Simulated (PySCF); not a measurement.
## MP2, SCS-MP2 and SOS-MP2 from spin components

System: H4BCl2NO (SMILES N.OB(Cl)Cl), singlet, at a GFN2-xTB geometry. Level: PySCF with MP2/def2-SVP. Sums are taken with unrounded values, so a last digit can differ.

Here is a job for PySCF.
```python
from pyscf import gto, scf, mp

mol = gto.M(
    atom='''
B    -0.190393    0.182075   -0.244475
Cl    1.574003    0.614552    0.154417
Cl   -0.984474   -0.706332    1.189061
O    -0.944110    1.170090   -0.842188
H    -1.082361    1.970713   -0.340417
N    -0.050460   -0.997949   -1.385165
H    -0.955055   -1.100146   -1.843859
H     0.214761   -1.873086   -0.934838
H     0.658734   -0.722670   -2.063973
''',
    basis='def2-svp',
    charge=0,
    spin=0,
    verbose=4,
    max_memory=1800,
)

mf = scf.RHF(mol)
mf.kernel()

pt = mp.MP2(mf, frozen=13)
pt.kernel()
print('E(MP2) = %.10f' % pt.e_tot)
```

It gave an SCF energy of -1075.085330 Eh, a same-spin correlation energy of -0.191090 Eh and an opposite-spin one of -0.535172 Eh.

Q: Work out the MP2, SCS-MP2 (6/5 and 1/3) and SOS-MP2 (1.3 and 0) correlation and total energies.

A: MP2: -0.535172 + (-0.191090) = -0.726263 Eh, total -1075.811593 Eh, as the program printed. SCS-MP2: 1.2 × (-0.535172) + (-0.191090)/3 = -0.705904 Eh, total -1075.791234 Eh. SOS-MP2: 1.3 × (-0.535172) = -0.695724 Eh, total -1075.781054 Eh. Opposite spins carry 74 % of the MP2 correlation; same-spin pairs are already kept apart by exchange.
